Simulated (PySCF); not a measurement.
# Finite-field polarisability of Mn⁺ (manganese, charge +1)

[Ar] 3d5 4s1, high-spin 7S determinant. Calculation: PySCF 2.14, in aug-cc-pVDZ; the non-relativistic Hamiltonian (point nucleus). Frozen: [Ar]. Energy changes in a uniform field (μhartree):

```tsv
axis	F (au)	HF	MP2	CCSD	CCSD(T)
x	0.0022	-97.570	-88.473	-89.197	-89.084
x	0.0044	-390.142	-353.837	-356.714	-356.263
```

Problem. Derive α along x at CCSD(T) from the two fields.

Solution. With ΔE = −αF²/2 − γF⁴/24, α = −(16 ΔE(F) − ΔE(2F))/(6F²) = 36.81 bohr³.

Problem. And the mean polarisability at each level?

Solution. HF 40.32, MP2 36.56, CCSD 36.86, CCSD(T) 36.81 bohr³.

A double-zeta set is small for polarisabilities.
